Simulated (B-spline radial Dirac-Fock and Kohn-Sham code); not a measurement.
## Internal conversion coefficients of Pu at 29.5 keV

Z = 94 (plutonium), transition energy 29.5 keV. Model: a Dirac-Hartree-Slater potential of the neutral atom with a Latter tail (no hole, which puts coefficients of high multipoles low close above an edge), finite nucleus with surface currents. Program: a radial finite-basis atomic code. The K shell is not open to conversion at this energy. Subshells that would emit electrons below 1 keV are left out.

```tsv
subshell	electron energy (keV)	E1	E2	M1	M4	M5
L1	6.40	0.474	67.5	138	1.60e+06	8.42e+06
L2	7.23	0.864	2130	17.0	37000	218000
L3	11.44	1.08	1990	0.824	9.82e+07	2.32e+09
M1	23.57	0.130	19.4	33.2	2.57e+06	5.77e+07
M2	23.95	0.159	572	4.52	121000	2.70e+06
M3	24.94	0.213	558	0.217	5.12e+07	2.45e+09
M4	25.53	0.0600	9.02	0.0293	624000	3.47e+07
M5	25.73	0.0716	5.62	0.0150	1.28e+07	1.95e+09
total		3.27	5770	207	1.95e+08	8.87e+09
```

Question: For a pure E1 transition, what fraction of decays emits a photon?

Answer: 1/(1 + α) = 0.234 with the total α = 3.27; the total includes the outer subshells that are not listed.

Values without a named source are computed, but for edge energies of neutral atoms, which are taken from tables.
